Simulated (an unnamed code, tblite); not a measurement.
Forces on C₂₃⁺ at its PBE-D4/def2-SVP geometry. The state is a doublet with charge 1.

The xTB rows come from tblite. Single mean-field runs in def2-TZVP are fitted with def2-universal-jkfit. At PBE-D4/def2-TZVP the charge 1 doublet is spin-contaminated (final ⟨S²⟩ up to 2.56, 0.75 for a pure state). The structure comes from a short search, and lower isomers may exist.

GFN1-xTB (tblite), largest force 1.12 eV/Å:

```xyz
23
positions Å, forces eV/Å
C    -2.256   -1.212   -2.307    0.346    0.565    0.634
C     1.191   -0.955    0.080    0.345    0.044    0.254
C     2.854    0.141    1.929   -0.910    0.430   -0.271
C     2.456   -1.665    0.367    0.251   -0.671   -0.332
C    -0.933   -0.171   -0.702    0.983   -0.424    0.303
C    -0.168   -2.326   -1.786    0.557   -0.626   -0.104
C     0.833   -3.319   -1.872   -0.377    0.769    0.331
C     1.190    2.124    2.284   -0.790   -0.195   -0.638
C     0.228    2.946    2.257    0.155   -0.233   -0.074
C    -2.827    3.036    0.370    0.528   -0.743   -0.176
C    -1.973    3.502    1.247    0.300   -0.084    0.131
C    -1.413   -2.132   -2.440    0.639    0.094    0.476
C     3.164   -0.930    1.352   -0.581   -0.340   -0.612
C     1.688    0.925    1.750    0.087    0.382    0.326
C     0.063   -1.244   -0.848   -0.443   -0.213   -0.444
C    -2.216   -0.081   -1.460   -0.777    0.577   -0.091
C    -0.913    3.567    1.969   -0.200   -0.625   -0.567
C    -3.075    2.070   -0.469    0.167    0.241    0.257
C     2.733   -2.848   -0.321   -0.628    0.669    0.090
C    -3.016    1.005   -1.193    0.995   -0.332    0.404
C    -0.412    0.681    0.248   -0.637    0.745    0.155
C     1.935   -3.375   -1.212   -0.209    0.556    0.271
C     0.870    0.261    0.757    0.197   -0.586   -0.321
```

GFN2-xTB (tblite), largest force 1.36 eV/Å:

```
C 0.420 0.823 0.867
C 0.181 0.047 0.149
C -1.196 0.544 -0.369
C 0.550 -0.619 -0.107
C 0.780 -0.471 0.142
C 0.311 -0.822 -0.406
C -0.378 1.053 0.543
C -0.756 -0.463 -0.808
C -0.165 -0.173 -0.237
C 0.750 -0.770 -0.052
C 0.228 -0.290 -0.061
C 0.972 0.093 0.687
C -0.826 -0.476 -0.862
C 0.264 0.689 0.653
C -0.360 -0.047 -0.271
C -0.833 0.479 -0.199
C 0.024 -0.859 -0.590
C 0.315 0.114 0.259
C -0.949 0.846 0.014
C 1.113 -0.190 0.581
C -0.210 0.460 0.220
C -0.151 0.480 0.250
C -0.084 -0.449 -0.403
```

PBE-D4/def2-TZVP (unnamed code), largest force 0.82 eV/Å:

```
C 0.693 -0.380 0.164
C -0.090 -0.125 -0.149
C -0.054 -0.642 -0.506
C 0.042 0.127 0.119
C -0.035 0.034 -0.001
C -0.195 -0.019 -0.142
C 0.417 0.193 0.403
C -0.557 0.334 -0.102
C 0.094 -0.335 -0.188
C 0.386 -0.184 0.137
C 0.202 -0.286 -0.081
C -0.217 0.561 0.278
C -0.420 0.579 0.149
C -0.044 -0.066 -0.081
C 0.112 0.076 0.130
C 0.252 -0.159 0.033
C -0.100 -0.272 -0.251
C 0.237 -0.357 -0.131
C -0.490 -0.058 -0.352
C -0.051 0.599 0.410
C 0.213 -0.118 0.042
C -0.247 0.390 0.131
C -0.148 0.110 -0.013
```

Wall time with 23 atoms in the input: PBE-D4/def2-TZVP single point in the unnamed code, 29 s on one NVIDIA H100 GPU, with 2 threads of AMD EPYC 7R13. The hosts and some GPUs were shared, and the unnamed code was a development build.
